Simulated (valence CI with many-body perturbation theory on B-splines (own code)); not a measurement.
Results of a calculation; reference values are marked as such.
## Es34+: what the settings do

Level of theory: valence CI with perturbative core correlation (CI+MBPT): five valence electrons over a frozen Dirac-Fock core [Kr] 4d10 4f14, radial functions for each j: 6 s, 6 p, 5 d, 3 f, 1 g, with the one-electron correlation potential Σ1, the two-electron term Σ2, the three-electron term Σ3, Breit, model QED; selected CI, second order for the rest, scaled by the run's own slope (own B-spline code, finite nucleus).

The last digits are not significant, and no measured levels were compared; by estimate large intervals hold to a few tenths of a per cent, small ones and those within an open d or f shell to about a per cent. The list stops below the first excitations out of the core.

The reference run has the lowest level (5s^2 5p1/2^2 5p3/2) J=3/2 and an ionisation energy of 1169.71 eV. Its largest variational space holds 10000 state functions.

Levels are named by their leading jj configuration (3d3/2^4 stands for four electrons in 3d with j = 3/2), which in mixed levels can hold well under half, so a name can repeat and another be missing.

Changed runs:
A. highest l with Σ1, explicit Σ2 and valence Breit (higher l get mean screening factors) 3 → 2
B. logarithmic knot step 0.27 → 0.4; QED terms on → off
C. Davidson tolerance 2e-05 → 0.001
D. start configuration 5s2 5p3 → 5s2 6p3 (bad on purpose)

Excitation energies of the reference run in cm⁻¹, and shifts in cm⁻¹:

| Level | Reference | A | B | C |
| --- | --- | --- | --- | --- |
| (5s^2 5p1/2 5p3/2^2) J=3/2 | 885749 | -11 | -310 | 0 |
| (5s^2 5p1/2 5p3/2^2) J=5/2 | 915900 | +7.8 | -305 | 0 |
| (5s^2 5p1/2 5p3/2^2) J=1/2 | 955175 | +13 | -309 | 0 |
| (5s^2 5p1/2^2 5d3/2) J=3/2 | 1020630 | +192 | +1975 | 0 |
| (5s^2 5p1/2^2 5d5/2) J=5/2 | 1221390 | +202 | +1656 | 0 |
| (5s 5p1/2^2 5p3/2^2) J=5/2 | 1550100 | -14 | +7616 | 0 |
| (5s 5p1/2^2 5p3/2^2) J=1/2 | 1633600 | +1.9 | +7595 | 0 |
| (5s 5p1/2^2 5p3/2^2) J=3/2 | 1641280 | +17 | +7436 | 0 |
| (5s^2 5p3/2^3) J=3/2 | 1846860 | -2.3 | -581 | 0 |
| Ionisation energy (eV) | 1169.71 | -0.0064 | +0.14 | 0 |

No effect on these energies: C.

Run D: It gave no result: the start configuration must fill the lowest shells above the core. The program said: "6p is not the lowest shell of its kind above the core".

Timing: 4 of the runs behind this took 62 to 82 s of wall time each, on one thread of Arm Neoverse V1. The hosts were shared with other jobs.
